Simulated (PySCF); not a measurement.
**Finite-field polarisability of Ge⁺ (germanium, charge +1)**

[Ar] 3d10 4s2 4p1, 2P determinant. Calculation: PySCF 2.14, in def2-QZVPPD (12s7p5d4f1g, 95 functions); no relativity, point nucleus. Frozen: [Ar] 3d10. Energy changes in a uniform field (μhartree):

| axis | F (au) | HF | MP2 | CCSD | CCSD(T) |
| --- | --- | --- | --- | --- | --- |
| x | 0.0032 | -100.648 | -98.625 | -97.538 | -97.517 |
| x | 0.0064 | -402.647 | -394.558 | -390.212 | -390.125 |
| y | 0.003 | -100.085 | -98.268 | -97.544 | -97.553 |
| y | 0.006 | -400.619 | -393.350 | -390.450 | -390.488 |

By symmetry the remaining axis equals x.

Question: Derive α along x at CCSD(T) from the two fields.

Answer: With ΔE = −αF²/2 − γF⁴/24, α = −(16 ΔE(F) − ΔE(2F))/(6F²) = 19.05 bohr³.

Question: And the mean polarisability at each level?

Answer: The components xx, yy, zz at CCSD(T) are 19.05, 21.67, 19.05, the third axis being equal by symmetry to one of the two computed. Means: HF 20.52, MP2 20.12, CCSD 19.92, CCSD(T) 19.92 bohr³.
